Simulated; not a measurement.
Question: Hs V, 104 electrons, occupied as [Xe] 4f14 5d10 5f14 6p6 6d6 (not the ground configuration). Method: Dirac Kohn-Sham, PBE, spin-unpolarised, spherical densities, finite nucleus; open shells are shared between the two j in proportion to 2j + 1; Fermi nuclear charge, rms radius 5.97 fm (estimated from 0.836 A^(1/3) + 0.57 fm); computed with a radial shooting solver on a logarithmic mesh with Libxc functionals.

Spin-orbit splittings of the eigenvalues, e(l+1/2) - e(l-1/2), with zeta = 2 splitting/(2l+1) and mean radii in bohr:

shell  occ.  splitting (eV)  zeta (eV)  <r> j=l-1/2  <r> j=l+1/2
2p        6            8832       5888      0.03386      0.04655
3p        6            2117       1412       0.1056       0.1282
3d       10           378.3      151.3       0.1095       0.1158
4p        6           594.1      396.1       0.2404       0.2822
4d       10           99.63      39.85       0.2741       0.2855
4f       14           28.84      8.240       0.2655       0.2708
5p        6           164.7      109.8       0.4980       0.5819
5d       10           23.85      9.541       0.6212       0.6472
5f       14           4.624      1.321       0.7794       0.7979
6p        6               ?          ?        1.090        1.309
6d        6           2.997      1.199        1.646        1.728
7p        0           5.803      3.869        2.532        2.957

Estimate the 6p splitting.

Answer: 32.73 eV (zeta = 21.82 eV).

Cost: the calculation behind this took 0.21 s (wall time) on one thread (processor not recorded).
